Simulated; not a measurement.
Results of a calculation; reference values are marked as such.
All-electron atom: Db V in [Rn] 5f14 6d1. Level of theory: scalar-relativistic Kohn-Sham, PBE, spin-polarised, spherical densities, finite nucleus; open shells are filled with parallel spins first (spin-orbit coupling, left out, can overturn this in heavy ions); Fermi nuclear charge, rms radius 5.96 fm (estimated from 0.836 A^(1/3) + 0.57 fm) (a radial shooting solver on a logarithmic mesh with Libxc functionals).

Normalised radial functions P(r) = r R(r), r in bohr:

| r | 6p up | 6d down |
|---|---|---|
| 0.00185 | 0.0105 | 0.0001 |
| 0.002919 | 0.0209 | 0.0003 |
| 0.004568 | 0.0400 | 0.0009 |
| 0.007208 | 0.0740 | 0.0029 |
| 0.01128 | 0.1249 | 0.0088 |
| 0.0178 | 0.1822 | 0.0252 |
| 0.02786 | 0.1924 | 0.0632 |
| 0.04395 | 0.0640 | 0.1310 |
| 0.06879 | -0.1888 | 0.1852 |
| 0.1085 | -0.2243 | 0.0949 |
| 0.1699 | 0.2151 | -0.1703 |
| 0.268 | 0.2582 | -0.1954 |
| 0.4195 | -0.4604 | 0.2484 |
| 0.6619 | -0.1202 | 0.2794 |
| 1.036 | 0.9005 | -0.4007 |
| 1.635 | 0.8160 | -0.8162 |
| 2.558 | 0.2314 | -0.5546 |
| 4.036 | 0.0164 | -0.1370 |
| 6.318 | 0.0002 | -0.0084 |

6p up: eigenvalue -76.207 eV, 4 radial nodes at r = 0.0497, 0.141, 0.317, 0.695 bohr, <r> = 1.38 bohr, 90 % of the charge inside 1.98 bohr. 6d down (empty): eigenvalue -37.633 eV, 3 radial nodes at r = 0.129, 0.334, 0.815 bohr, <r> = 1.95 bohr, 90 % of the charge inside 2.86 bohr.

Time and hardware: the calculation behind this took 0.37 s (wall time) on one thread (processor not recorded).
